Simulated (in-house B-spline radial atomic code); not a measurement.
A calculation on Md: its settings, and results tabulated from the run. Computed with a radial B-spline atomic code at the basis-set limit: Dirac-Kohn-Sham B97-1, spherical fractional occupations, Fermi nucleus of rms radius 5.89206 fm.

Command:
```bash
python run_scf.py task.json out
```
Settings (nuclear radius in fm, mass in u):
```
Z                101
configuration    [Rn] 5f13 7s2
hamiltonian      dirac
method           b97_1
spin_polarised   False
nucleus          fermi
rms_radius       5.89206
atomic_mass      258.09843
speed_of_light   137.035999084
```

Output (hartree, bohr):
```
 radial grid: 76 intervals, B-splines of order 8, outer radius 50 bohr

 iter        energy (Eh)    residual
    1      -35804.840507    2.39e+00
    2      -35732.398235    7.59e-01
    3      -35793.637253    6.66e-01
    4      -35807.780979    1.40e-01
    5      -35808.246619    1.16e-01
    6      -35808.406408    2.23e-02
    7      -35808.426957    1.35e-02
    8      -35808.433769    1.80e-03
    9      -35808.433897    1.28e-04
   10      -35808.433898    8.89e-06
   11      -35808.433898    2.32e-07

 total energy                    -35808.43390
 kinetic                           46409.5989
 electron-nucleus                 -94835.2637
 Hartree                           13186.5113
 exact exchange                     -116.2003
 exchange-correlation               -453.0801

 first-order corrections (not in the total)
   Gaunt                            59.4585
   retardation                      -6.1877
   frequency dependence             -1.5676
   self-energy                      51.6353
   Uehling                         -15.0528
   Wichmann-Kroll                    0.8816
   recoil                            0.0409

 orbital      occ     eigenvalue          <r>       <r^2>       <1/r>       <r^4>     <1/r^2>       r_max    small
 1s1/2      2.000     -5363.3855    0.0118139 0.000198985     146.372 1.17358e-07     63631.5    0.006779  1.59e-01
 2s1/2      2.000     -1040.7589    0.0486552  0.00288165     37.8877 1.51047e-05     11104.4     0.04183  3.82e-02
 2p1/2      2.000     -1008.0319    0.0387852  0.00193564     37.9637 8.33824e-06     3705.87     0.02892  3.85e-02
 2p3/2      4.000      -781.7297    0.0503142  0.00308944     25.4113 1.88241e-05     890.654      0.0391  3.11e-02
 3s1/2      2.000      -270.9418     0.127351   0.0187394     13.6092 0.000536535     2672.64      0.1188  1.33e-02
 3p1/2      2.000      -255.6615     0.118858   0.0166367     13.5421 0.000445556     934.812      0.1092  1.33e-02
 3p3/2      4.000      -202.1657     0.139444   0.0226439     10.2068 0.000803644     228.342      0.1292  1.11e-02
 3d3/2      4.000      -178.2487     0.119588   0.0167918     10.1077  0.00049652     129.441     0.09856  1.10e-02
 3d5/2      6.000      -168.0622     0.125483   0.0183603     9.50735 0.000583272     111.263      0.1037  1.05e-02
 4s1/2      2.000       -72.9024     0.274563   0.0852936     5.83574   0.0104075     754.732      0.2634  5.00e-03
 4p1/2      2.000       -65.7479     0.271277   0.0839656     5.73299     0.01032     262.386      0.2583  4.90e-03
 4p3/2      4.000       -51.1204     0.310187    0.109329       4.596   0.0173358     65.3664      0.2958  4.07e-03
 4d3/2      4.000       -39.8505     0.303575    0.106159     4.42384   0.0172293     35.8543      0.2824  3.85e-03
 4d5/2      6.000       -37.2653     0.314681    0.113831     4.21156   0.0197306     30.8989      0.2927  3.66e-03
 5s1/2      2.000       -16.9114     0.557393    0.347645     2.64983    0.168829     209.894      0.5346  1.74e-03
 5p1/2      2.000       -13.9148     0.573367    0.369543     2.53919    0.194075     70.2404      0.5447  1.64e-03
 5p3/2      4.000       -10.0909     0.655022    0.481938     2.10257    0.331039     17.6563       0.619  1.32e-03
 4f5/2      6.000       -22.4105      0.29689    0.102348     3.97481   0.0180938     19.0317      0.2436  3.32e-03
 4f7/2      8.000       -21.6893     0.302175    0.105869     3.89531   0.0192882     18.1912      0.2481  3.24e-03
 5d3/2      4.000        -5.6961     0.715127    0.581312     1.88202    0.508811     8.67621      0.6539  1.10e-03
 5d5/2      6.000        -5.1288     0.743241    0.627947     1.79519    0.595639     7.43601      0.6773  1.03e-03
 6s1/2      2.000        -2.3633      1.23511     1.70845     1.09467     4.24835     41.8963       1.123  4.17e-04
 6p1/2      2.000        -1.4506      1.37456     2.13338    0.971986     6.92064     11.9772       1.214  3.35e-04
 6p3/2      4.000        -0.8618      1.67302      3.1786    0.772779     15.9257     2.66163       1.439  2.22e-04
 5f5/2      5.571        -0.2942      1.06399     1.40789     1.26765     4.77038      2.8134      0.7975  5.52e-04
 5f7/2      7.429        -0.2134      1.11202     1.56098     1.22084     6.37487     2.60198      0.8152  5.18e-04
 7s1/2      2.000        -0.1655      3.85285     16.9533    0.324499     466.102     3.09263       3.188  3.57e-05
```

Run time, properties included: 6.4 s on 1 thread of Arm Neoverse N1, with other jobs on the host.

For the Dirac Hamiltonian the kinetic term is c α·p + (β - 1)c².

Caution: exact exchange at fractional occupations of open shells leaves self-interaction of up to several eV.
